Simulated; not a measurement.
Species: Kr. Configuration: [Ar] 3d10 4p6 4d2 (not the ground configuration). Method: Dirac Kohn-Sham, LDA (Slater exchange, Perdew-Wang correlation), spin-unpolarised, spherical densities, finite nucleus; open shells are shared between the two j in proportion to 2j + 1; Fermi nuclear charge, rms radius 4.1884 fm; computed with a radial shooting solver on a logarithmic mesh with Libxc functionals.

Normalised radial functions P(r) = r R(r) (large component), r in bohr:

| r | 3p3/2 | 4s1/2 |
|---|---|---|
| 0.001628 | 0.0014 | 0.0343 |
| 0.002224 | 0.0026 | 0.0454 |
| 0.003014 | 0.0048 | 0.0590 |
| 0.004085 | 0.0085 | 0.0760 |
| 0.005581 | 0.0154 | 0.0969 |
| 0.007564 | 0.0272 | 0.1202 |
| 0.01033 | 0.0481 | 0.1451 |
| 0.014 | 0.0822 | 0.1665 |
| 0.01913 | 0.1391 | 0.1783 |
| 0.02593 | 0.2249 | 0.1692 |
| 0.03514 | 0.3477 | 0.1271 |
| 0.04801 | 0.5102 | 0.0386 |
| 0.06506 | 0.6785 | -0.0885 |
| 0.08889 | 0.7930 | -0.2277 |
| 0.1205 | 0.7381 | -0.3013 |
| 0.1633 | 0.4074 | -0.2281 |
| 0.223 | -0.2323 | 0.0304 |
| 0.3023 | -0.9551 | 0.3460 |
| 0.413 | -1.4284 | 0.4771 |
| 0.5597 | -1.3797 | 0.2257 |
| 0.7585 | -0.9339 | -0.3126 |
| 1.036 | -0.4223 | -0.8082 |
| 1.404 | -0.1236 | -0.9219 |
| 1.919 | -0.0194 | -0.6604 |
| 2.6 | -0.0015 | -0.3106 |
| 3.552 | 0.0000 | -0.0877 |
| 4.814 | 0.0000 | -0.0144 |
| 6.525 | 0.0000 | -0.0011 |
| 8.914 | 0.0000 | 0.0000 |
| 12.08 | 0.0000 | 0.0000 |
| 16.5 | 0.0000 | 0.0000 |
| 22.37 | 0.0000 | 0.0000 |

3p3/2: eigenvalue -205.88 eV, 1 radial node at r = 0.202 bohr, <r> = 0.544 bohr, 90 % of the charge inside 0.830 bohr. 4s1/2 (empty): eigenvalue -33.241 eV, 3 radial nodes at r = 0.0531, 0.217, 0.643 bohr, <r> = 1.50 bohr, 90 % of the charge inside 2.21 bohr.

Run time: the calculation behind this took 0.16 s of wall time on one thread (processor not recorded).
